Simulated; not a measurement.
All-electron atom: Fm XXVI in [Xe] 4f14 5d7 (the NIST ground configuration). Calculated with a radial shooting solver on a logarithmic mesh with Libxc functionals: scalar-relativistic Kohn-Sham, exchange-only LDA, spin-polarised, spherical densities, point nucleus; open shells are filled with parallel spins first (spin-orbit coupling, left out, can overturn this in heavy ions).

Normalised radial functions P(r) = r R(r), r in bohr:

r          4f down    5p up
0.0008493   0.0000   0.0066
0.001106    0.0000   0.0099
0.00144     0.0000   0.0150
0.001875    0.0000   0.0226
0.002442    0.0000   0.0339
0.003205    0.0000   0.0512
0.004173    0.0000   0.0758
0.005434    0.0001   0.1108
0.007075    0.0002   0.1592
0.009213    0.0005   0.2232
0.012       0.0012   0.3018
0.01562     0.0031   0.3880
0.02034     0.0077   0.4626
0.02649     0.0185   0.4906
0.03449     0.0433   0.4226
0.04491     0.0964   0.2137
0.05848     0.2027  -0.1327
0.07676     0.4035  -0.5152
0.09995     0.7178  -0.6708
0.1301      1.1428  -0.3797
0.1695      1.5920   0.3110
0.2207      1.8913   0.8987
0.2873      1.8647   0.7369
0.3741      1.4795  -0.2500
0.4872      0.9052  -1.2961
0.6344      0.4020  -1.5440
0.826       0.1192  -0.9993
1.076       0.0210  -0.3647
1.401       0.0019  -0.0687
1.824       0.0001  -0.0057

4f down: eigenvalue -1190.6 eV, 0 radial nodes, <r> = 0.301 bohr, 90 % of the charge inside 0.460 bohr. 5p up: eigenvalue -867.92 eV, 3 radial nodes at r = 0.0533, 0.152, 0.354 bohr, <r> = 0.609 bohr, 90 % of the charge inside 0.855 bohr.

The run behind this took 0.31 s (wall time) on one thread (processor not recorded).
